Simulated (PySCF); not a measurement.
# What settings do to a single point of [Gd(CO3)]+

The sound run of [Gd(CO3)]+ (singlet in the valence; each metal's 4f electrons, 7 of them, lie in its core potential, out of spins and levels) uses PySCF 2.14.0, RKS BP86, Gd lcecp-1-SVP with ECP53, O def2-SVP, C def2-SVP; non-relativistic Hamiltonian with scalar-relativistic core potentials where named; density fitting; no spin-orbit coupling, grid (50, 194), threshold 1e-8 Eh and 55 cycles, at the relaxed geometry:

```xyz
5

Gd    0.0000    0.0000   -0.4418
O     1.1192    0.0000    1.2704
O    -1.1192    0.0000    1.2704
C     0.0000    0.0000    2.1193
O     0.0000    0.0000    3.3057
```

There Gd1 has a Mulliken charge of 1.39 e and the dipole about the centre of mass is 9.75 D. Each run below changes one thing and starts from free metal ions and neutral atoms unless it says otherwise; with 55 cycles, smearing, a level shift and second-order steps follow where DIIS fails, and their cycles count. Energy shifts count from the sound run. On f atoms grids over 110 angular points are at least (60, 302).

| change | outcome | cycles | energy shift (eV) | largest force component (eV/Å) | charge on Gd1 (e) | dipole about the centre of mass (D) |
| --- | --- | --- | --- | --- | --- | --- |
| threshold 1e-05 | converged | 9 | 0.0000 | 0.01 | 1.39 | 9.76 |

Task: One further run converged with energy shift (eV) -0.0452, largest force component (eV/Å) 0.24, charge on Gd1 (e) 1.38, dipole about the centre of mass (D) 9.74. Which change was it?
A. start from a density of up to 30 smeared cycles (not counted)
B. grid (30, 86)
C. charge changed by -3, spin kept, limit 58 cycles

Result: B.

Task: And the other changes listed?

Result: 
```tsv
change	outcome	cycles	energy shift (eV)	largest force component (eV/Å)	charge on Gd1 (e)	dipole about the centre of mass (D)
start from a density of up to 30 smeared cycles (not counted)	converged	9	0.0000	0.00	1.39	9.75
charge changed by -3, spin kept, limit 58 cycles	refused	–	–	–	–	–
```

Forces carry noise of the integration grid, about 0.01 to 0.03 eV/Å.

An lcecp potential fixes the number of 4f electrons, so in runs with it no electron can move into or out of that shell.

Timing: 5 of the runs behind this (PySCF; inputs of 5 atoms) took 2.4 to 23 s of wall time each (median 2.9 s), on 2 threads of Intel Xeon 6975P-C (Granite Rapids). The hosts were shared with other jobs.
